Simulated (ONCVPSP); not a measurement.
Cutoff test, selenium (Se), ONCV

| Quantity | Value |
| --- | --- |
| Element | Se (Z = 34) |
| Generator | ONCVPSP 4.0.1 |
| Type | optimised norm-conserving Vanderbilt (ONCV) |
| Functional | PBE |
| Relativity | non-relativistic |
| Frozen core | [Ar] |
| Valence charge | 16 |
| Reference configuration | 3d10 4s2 4p1 (charge +3) |
| Partial waves | 4s: rc 1.55 bohr, ncon 4, nbas 8, qcut 2.9 1/bohr, 2 projectors, debl 2.9 Ha; 4p: rc 1.80 bohr, ncon 4, nbas 9, qcut 5.5 1/bohr, 2 projectors, debl 3.5 Ha; 3d: rc 0.60 bohr, ncon 4, nbas 9, qcut 16 1/bohr, 2 projectors, debl 4 Ha; f scattering state at 0.07 Ha: rc 1.45 bohr, ncon 3, nbas 6, qcut 8.7 1/bohr, 2 projectors, debl 0.9 Ha |
| Local potential | polynomial inside 0.45 bohr (lpopt 5, dvloc0 6 Ha) |
| Core correction | none |

Question: For each optimised wave give the share of its norm inside rc, the residual kinetic energy above qcut (Ha) and the cutoffs (Ha) for errors of 10, 1, 0.1 and 0.01 mHa per electron.

Answer:

| wave | norm inside rc | residual KE | 10 mHa | 1 mHa | 0.1 mHa | 0.01 mHa |
| --- | --- | --- | --- | --- | --- | --- |
| 4s | 0.456 | 6.5e-02 | 17.6 | 64.7 | 75.8 | 102.6 |
| s projector 2 | 0.039 | 5.8e-02 | 7.7 | 24.5 | 64.7 | 100.2 |
| 4p | 0.490 | 6.2e-05 | 5.7 | 11.2 | 14.4 | 51.5 |
| p projector 2 | 0.047 | 3.5e-04 | 8.5 | 13.2 | 22.5 | 62.4 |
| 3d | 0.552 | 5.4e-02 | 387.6 | 840.7 | 1070.2 | 1596.4 |
| d projector 2 | 0.016 | 3.1e-03 | 110.3 | 147.3 | 489.4 | 1064.4 |
| f projector 1 | 0.021 | 1.3e-06 | 8.2 | 18.0 | 26.5 | 33.0 |
| f projector 2 | 0.071 | 1.2e-05 | 16.0 | 25.6 | 32.8 | 38.6 |

The occupied waves need 841 Ha and 1070 Ha for 1 and 0.1 mHa. Note: ghosts flagged at negative energy: s at -548.3 eV, p at -135.7 eV (a further GHOST(-) flag falls on a real empty level of the atom); GHOST(+) flagged for f at 64.9 eV. A true bound ghost makes a file unfit for plane-wave use.

Cost: the ONCVPSP run behind this took 3.7 s (wall time) on one thread (processor not recorded).
